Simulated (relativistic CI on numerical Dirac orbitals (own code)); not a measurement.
Radial Dirac CI calculation of Po II.

Command:

```sh
python run_levels.py task.json out
```

Input:

```
atom Po  Z=84  charge=1  electrons=83
nucleus A=209  rms_radius_fm=5.5628
hamiltonian dirac-coulomb  breit=off  qed=on  c_scale=1
orbitals kli  potential=per-configuration
slater_scale 1
correlation none
mixing on
grid step=0.006 r_max=129.7
scf mixing=0.4 start=thomas-fermi max_iterations=150 tolerance=2e-08 node_fill=0.05
configurations
  [Xe] 4f14 5d10 6s2 6p3
  [Xe] 4f14 5d10 6s2 6p2 6d
end
```

Output:

```
SCF 1: [Xe] 4f14 5d10 6s2 6p3
 iter      energy (Ha)   residual   last orbital (Ha)
    1    -22229.321487   4.42e-01     -0.38948
    2    -22230.330574   1.93e-01     -0.47847
    3    -22230.502721   5.75e-02     -0.55830
    4    -22230.521427   1.53e-02     -0.58092
    5    -22230.522318   1.37e-03     -0.57866
    6    -22230.522625   7.63e-04     -0.57897
    7    -22230.522589   7.57e-05     -0.57847
    8    -22230.522609   8.18e-06     -0.57851
    9    -22230.522610   6.46e-06     -0.57850
   10    -22230.522609   2.01e-07     -0.57851
   11    -22230.522609   1.01e-07     -0.57851
   12    -22230.522609   6.68e-10     -0.57851
SCF 2: [Xe] 4f14 5d10 6s2 6p2 6d
 iter      energy (Ha)   residual   last orbital (Ha)
    1    -22228.939974   4.37e-01     -0.20882
    2    -22229.956383   1.93e-01     -0.22909
    3    -22230.131645   5.67e-02     -0.24253
    4    -22230.150179   1.94e-02     -0.24070
    5    -22230.151634   2.17e-03     -0.23518
    6    -22230.151896   7.13e-04     -0.23549
    7    -22230.151907   1.17e-04     -0.23514
    8    -22230.151920   1.51e-05     -0.23507
    9    -22230.151919   7.53e-06     -0.23507
   10    -22230.151918   3.20e-07     -0.23506
   11    -22230.151918   1.84e-07     -0.23506
   12    -22230.151918   1.47e-08     -0.23506
orbital energies (Ha): 5s -6.6958  5p1/2 -5.0379  5p3/2 -4.0551  5d3/2 -1.7199  5d5/2 -1.5956  6s -1.0349  6p1/2 -0.6779  6p3/2 -0.5785
configuration averages (Ha): Dirac-Coulomb, Breit, QED
  6p3                         -22230.522609    0.000000   18.657146
  6p2 6d                      -22230.151918    0.000000   18.657196
levels: no., configuration, term, J, E (cm-1), weight
   1 6p3                    4S*  3/2              0.0  0.60
   2 6p3                    2D*  3/2          17867.2  0.60
   3 6p3                    2D*  5/2          24263.2  1.00
   4 6p3                    2P*  1/2          33586.3  1.00
   5 6p3                    2P*  3/2          51161.9  0.64
   6 6p2 6d                 4F   3/2          70473.8  0.50
   7 6p2 6d                 4F   5/2          73675.8  0.31
   8 6p2 6d                 4F   7/2          88219.9  0.60
   9 6p2 6d                 2P   3/2          88220.3  0.47
  10 6p2 6d                 4F   5/2          88983.6  0.50
  11 6p2 6d                 4D   1/2          89536.0  0.83
  12 6p2 6d                 2F   5/2          92578.6  0.42
  13 6p2 6d                 4D   3/2          92746.2  0.49
  14 6p2 6d                 2F   7/2          92970.2  0.42
lowest total energy -22211.976836 Ha
end: converged
```

Against the reference input this run has: grid step 0.006, Breit term off, start potential thomas-fermi. The reference run ends at -22184.996891 Ha with Breit and QED terms.

With so few configurations and no correlation, terms lie too far apart (by 10 to 50 % or more near neutrality), their order can be wrong, and levels of other configurations are missing.
